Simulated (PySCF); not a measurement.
Cost against size for one kind of job: delta-SCF UKS SCAN, pcX-2 on the ionised atom, pcseg-1 elsewhere, spin-free X2C (PySCF 2.14.0). Hardware: one thread of an Arm Neoverse N1, on a shared host. Times come from a shared host and carry two figures at best.

```
species (SMILES)  atoms  electrons  basis functions  SCF cycles  core holes  wall time
       N#C/C=C/F      7         36              111         101           5          ?
       CCCC#[O+]     12         38              136          95           5          ?
     C=CCCC#[O+]     13         44              150         130           6          ?
    BC1C[SiH2]C1     14         46              161          77           5       79 s
  C=C(C)COB(C)OC     22         70              222         171           9    6.0 min
```

**Question.** Estimate the withheld figures.

**Answer.** `N#C/C=C/F`: 37 s; `CCCC#[O+]`: 71 s; `C=CCCC#[O+]`: 1.9 min.

**Question.** With all rows, how does the wall time grow with the number of basis functions N?

**Answer.** A straight line through log(time) against log(N) has slope 3.2 between N = 111 and 222, and the rows scatter about it by a factor of about 1.3 (standard error of the fit). This is a fit to these rows, whose iteration counts differ, not the method's formal scaling.

**Question.** Which species took longest, and how many times the shortest run?

**Answer.** `C=C(C)COB(C)OC`, at 6.0 min: about 9.7 times the shortest (37 s).
